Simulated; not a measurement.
Molecular dynamics of CH4BFSi

The input (input.yaml):

```yaml
crystal:
  periodic: [false, false, false]
  atoms:
    - { symbol: B, position_ang: [-0.077097, 1.671621, -0.312395] }
    - { symbol: Si, position_ang: [0.526348, -0.192545, -0.401611] }
    - { symbol: C, position_ang: [-0.251259, -1.465626, 0.543498] }
    - { symbol: F, position_ang: [-1.312956, -1.212155, 1.38632] }
    - { symbol: H, position_ang: [-0.984677, 1.946136, 0.393445] }
    - { symbol: H, position_ang: [0.454488, 2.512132, -0.952439] }
    - { symbol: H, position_ang: [1.63524, -0.74898, -1.214209] }
    - { symbol: H, position_ang: [0.009915, -2.510583, 0.557391] }
magnetization:
  spin_polarized: true
basis:
  gaussian: { orbitals: "6-31G" }
hamiltonian:
  xc: { name: BHLYP }
  dispersion: d4
md:
  timestep: 0.5
  n_steps: 166
  ensemble: nvt_langevin
  temperature: 1500.0
  initial_velocities: maxwell_boltzmann
  seed: 244809
  friction: 0.02
```

Command:

```bash
$ dft run input.yaml --threads 1 --pin off --max-ram 2048MiB --backend cpu --events-out ev --progress --plain --runs-dir out
```

It starts from a relaxed structure.

Output, in part (step lines, the closing report, with atoms numbered from 0):

```
md step     0: t =     0.00 fs  T =  1312.5 K  F+E_penalty+E_count = -12365.71069407 eV  E_kin = 1.357230 eV  (82 SCF iters)
[... lines left out ...]
Total energy: -12364.81258857 eV, -454.3984814590 hartree
Atom 0 at     0.245594     2.150042    -0.644263 Å, force     3.484156     0.262088     1.041626 eV/Å
Atom 1 at     0.719625     0.249873    -0.385416 Å, force     0.239371    -0.359994    -0.235694 eV/Å
Atom 2 at    -0.050571    -1.244149     0.258950 Å, force     0.619710     1.679065    -0.778916 eV/Å
Atom 3 at    -1.094847    -1.352351     1.134148 Å, force    -0.037367    -0.179605    -0.313873 eV/Å
Atom 4 at    -0.566249     2.924831    -0.809712 Å, force    -1.557703     0.213398    -0.216944 eV/Å
Atom 5 at     1.377105     2.721047    -0.509838 Å, force    -1.309368    -0.555132    -0.507750 eV/Å
Atom 6 at     2.152366    -0.137074    -0.936717 Å, force    -1.390252     0.239991     0.404425 eV/Å
Atom 7 at     0.417822    -2.123068    -0.097890 Å, force    -0.048547    -1.299812     0.607127 eV/Å
Dipole moment:     0.178949     0.011712    -0.228209 e Å
```

The steps, from the saved trajectory:

```
time (fs)  T (K)  potential energy less start (eV)
      0.0   1312                             0.000
      2.5   1030                             0.467
      5.0    934                             0.737
      7.5   1255                             0.587
     10.0   1107                             0.894
     12.5   1271                             0.611
     15.0    976                             0.887
     17.5    960                             0.988
     20.0   1464                             0.760
     22.5   1102                             1.058
     25.0   1114                             0.968
     27.5    982                             1.057
     30.0    900                             1.116
     32.5    954                             0.910
     35.0    845                             1.061
     37.5   1107                             0.691
     40.0    915                             0.816
     42.5   1094                             0.897
     45.0    995                             0.758
     47.5   1140                             0.666
     50.0   1498                             0.544
     52.5   1657                             0.490
     55.0   1187                             0.679
     57.5   1125                             0.904
     60.0    959                             1.050
     62.5   1198                             1.025
     65.0    981                             1.228
     67.5    853                             1.230
     70.0   1302                             0.898
     72.5   1285                             0.999
     75.0   1562                             0.633
     77.5   1369                             1.019
     80.0   1372                             0.937
     82.5   1483                             0.866
```

All steps were run. The mean temperature of the second half is 17 % below the set value. A run of 0.083 ps of so small a system gives no equilibrium averages. Limits of this set-up: no polarisation functions.

The same pairs are bonded in the first frame and the last. Pairs count as bonded within 1.25 times the sum of covalent radii (0.12 Å more for H–H).

Last frame:

```xyz
8
Properties=species:S:1:pos:R:3
B 0.246 2.150 -0.644
Si 0.720 0.250 -0.385
C -0.051 -1.244 0.259
F -1.095 -1.352 1.134
H -0.566 2.925 -0.810
H 1.377 2.721 -0.510
H 2.152 -0.137 -0.937
H 0.418 -2.123 -0.098
```

Run time: 3.9 min on 1 thread of Intel(R) Xeon(R) 6975P-C (Granite Rapids), on a shared host, peak memory 0.16 GiB.
